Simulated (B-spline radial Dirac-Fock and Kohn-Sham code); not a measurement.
**Magnetic form factor of the 5d shell of Fm²⁴⁺**

System: Fm²⁴⁺ in the configuration [Xe] 4f14 5d8.

Model: Dirac-Fock densities. Program: a B-spline atomic structure program. ⟨j_K⟩ is the integral of the 5d radial density with the spherical Bessel function j_K(4πsr), s = sin θ/λ.

```
s (Å⁻¹)     ⟨j0⟩     ⟨j2⟩    ⟨j4⟩
      0   1.0000   0.0000  0.0000
   0.05   0.9907   0.0037  0.0000
    0.1   0.9630   0.0147  0.0001
   0.15   0.9185   0.0321  0.0004
    0.2   0.8589   0.0549  0.0011
   0.25   0.7871   0.0815  0.0026
    0.3   0.7062   0.1103  0.0052
   0.35   0.6193   0.1396  0.0090
    0.4   0.5299   0.1675  0.0144
   0.45   0.4411   0.1926  0.0213
    0.5   0.3559   0.2136  0.0298
    0.6   0.2051   0.2396  0.0509
    0.7   0.0903   0.2421  0.0750
    0.8   0.0154   0.2232  0.0987
    0.9  -0.0231   0.1884  0.1182
      1  -0.0330   0.1453  0.1307
    1.1  -0.0240   0.1011  0.1349
    1.2  -0.0055   0.0614  0.1306
    1.4   0.0336   0.0076  0.1028
    1.6   0.0533  -0.0106  0.0639
```

Radial moments of the shell: ⟨r²⟩ = 0.5094, ⟨r⁴⟩ = 0.3634, ⟨r⁶⟩ = 0.3340 in powers of bohr.

Values without a named source are computed, but for edge energies of neutral atoms, which are taken from tables.
